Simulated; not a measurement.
Values are calculated unless marked as measured or tabulated.
All-electron atom: Ta XXXVI in [Kr] 4d1 5s1 (not the ground configuration). Level of theory: scalar-relativistic Kohn-Sham, PBE, spin-unpolarised, spherical densities, finite nucleus; Fermi nuclear charge, rms radius 5.3507 fm (a radial shooting solver on a logarithmic mesh with Libxc functionals).

Normalised radial functions P(r) = r R(r), r in bohr:

r,4s,4p,4d
0.001703,0.2487,0.0122,0.0001
0.002501,0.3213,0.0232,0.0003
0.003672,0.4005,0.0437,0.0007
0.005434,0.4731,0.0826,0.0021
0.007978,0.5053,0.1507,0.0060
0.01171,0.4485,0.2642,0.0164
0.0172,0.2419,0.4337,0.0436
0.02545,-0.1513,0.6434,0.1121
0.03736,-0.6051,0.7816,0.2601
0.05485,-0.7834,0.6364,0.5325
0.08118,-0.2452,-0.0141,0.9070
0.1192,0.8014,-0.8906,1.1036
0.175,1.0500,-0.9940,0.6265
0.2569,-0.4189,0.3602,-0.6615
0.3802,-1.8456,1.7585,-1.7176
0.5582,-1.2493,1.3240,-1.3070
0.8195,-0.2515,0.3129,-0.3586
1.213,-0.0102,0.0161,-0.0243
1.78,-0.0001,0.0001,-0.0003

4s: eigenvalue -1815.3 eV, 3 radial nodes at r = 0.0223, 0.0893, 0.236 bohr, <r> = 0.415 bohr, 90 % of the charge inside 0.587 bohr. 4p: eigenvalue -1658.4 eV, 2 radial nodes at r = 0.0807, 0.237 bohr, <r> = 0.428 bohr, 90 % of the charge inside 0.610 bohr. 4d: eigenvalue -1469.2 eV, 1 radial node at r = 0.215 bohr, <r> = 0.428 bohr, 90 % of the charge inside 0.622 bohr.

Cost: the run behind this needed 0.15 s of wall time on one thread of Arm Neoverse N1. The host was shared with other jobs.
